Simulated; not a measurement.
Basis-set extrapolation for C3H3F3O, SMILES `FC[C@]1(F)O[C@@H]1F` (PBE0-D4/def2-TZVP geometry, frozen core, the Gaussian-basis code of the program). Multiplicity 1, RHF reference.

```
                      def2-TZVPP   def2-QZVPP
                 HF  -488.684058  -488.705340
    MP2 correlation    -1.456684    -1.579553
CCSD(T) correlation    -1.526588      not run
```

Energies in hartree. Use E(X) = E(∞) + A·exp(−7.88·√X) for Hartree–Fock and E(X) = E(∞) + B·X^(−2.97) for correlation, with X = 3 and 4, and add CCSD(T) minus MP2 of the smaller set to the MP2 limit.

Question: What is the CCSD(T) energy at the basis-set limit?

Answer: HF limit: -488.705340 + (-0.021282) × 0.13774 = -488.70827. MP2 limit: -1.579553 + (-0.122869) × 0.74074 = -1.67057. Higher-order term: -1.526588 − (-1.456684) = -0.06990. Total: -490.44874 hartree, 625.1 kJ/mol below CCSD(T)/def2-TZVPP.

Wall-clock times of runs on this molecule (10 atoms): PBE0-D4/def2-TZVPP single point, 3 s; CCSD(T)/def2-TZVPP single point, 5.6 min. They ran on 4 threads of Arm Neoverse V1. The hosts were shared, so the times are rough. The program was a development build.
